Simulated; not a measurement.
`[NH2][Hf]([Cl])([Cl])[Cl]` and `CC(C)[NH][Hf]([Cl])([Cl])[Cl]` differ in one atom or group.

PBE0-D4/def2-TZVP geometries, multiplicity 1. Each molecule was computed in one conformer, which needn't be the lowest.

Elements past krypton have def2 core potentials.

| property | `[NH2][Hf]([Cl])([Cl])[Cl]` |
| --- | --- |
| HOMO energy (ωB97M-V/def2-TZVPP) / eV | -10.63 |
| HOMO energy (PBE0/def2-TZVPP) / eV | -8.32 |
| LUMO energy (PBE/def2-TZVPP) / eV | -2.47 |
| HOMO–LUMO gap (PBE0/def2-TZVPP) / eV | 6.71 |
| HOMO–LUMO gap (PBE/def2-TZVPP) / eV | 4.45 |
| size of the dipole moment (B3LYP/def2-TZVPP) / D | 2.66 |

**Question.** Give the same properties after the change, and the shifts. (An estimate is asked.)

**Answer.** The program gave:
```
                                        property  `CC(C)[NH][Hf]([Cl])([Cl])[Cl]`  shift
           HOMO energy (ωB97M-V/def2-TZVPP) / eV                            -9.86   0.77
              HOMO energy (PBE0/def2-TZVPP) / eV                            -7.60   0.72
               LUMO energy (PBE/def2-TZVPP) / eV                            -2.38   0.09
            HOMO–LUMO gap (PBE0/def2-TZVPP) / eV                             6.08  -0.63
             HOMO–LUMO gap (PBE/def2-TZVPP) / eV                             3.92  -0.53
size of the dipole moment (B3LYP/def2-TZVPP) / D                             3.32   0.66
```

With PBE0 the HOMO rises by 0.72 eV and the LUMO rises by 0.10 eV, so the gap narrows by about 0.62 eV. PBE moves the HOMO by 0.63 eV and ωB97M-V by 0.77 eV. Dipoles are sizes alone; their direction can turn.

B3LYP here is the variant with VWN-RPA as its local correlation; programs differ in this.

Positive LUMOs are unbound, so they and the gaps depend on the basis.

Wall-clock times of runs on species here (7 to 16 atoms): PBE0-D4/def2-TZVPP single point (2 runs), 4 to 10 s each on 4 to 5 threads, plus one NVIDIA H100 GPU for one of the runs; PBE0-D4/def2-TZVP vibrational analysis (2 runs), 2.1 to 3.8 min each on 4 to 5 threads, plus one NVIDIA H100 GPU for one of the runs. They ran on AMD EPYC 7R13 or Arm Neoverse V1. The hosts and some GPUs were shared, so the times are rough. The program was a development build.
